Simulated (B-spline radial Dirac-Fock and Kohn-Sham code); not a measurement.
Level of theory: Dirac-Fock energy differences between relaxed states, corrected for Breit and QED terms; a radial B-spline solver. Free atoms and ions in their tabulated ground configurations, energies from the vacuum level.

Question: Order these levels by binding energy, lowest first.
A. Tb⁵⁺ 2s
B. Eu⁷⁺ 2p3/2
C. Np⁴⁺ 3p3/2
D. Fm⁺ 3d3/2
E. Sg²⁺ 3d5/2
F. Ra³⁺ 3p3/2

Answer: F (3825.5 eV), C (4490.7 eV), D (4765.8 eV), E (5319.7 eV), B (7095.0 eV), A (8793.7 eV).

Values without a named source are computed, but for edge energies of neutral atoms, which are taken from tables.
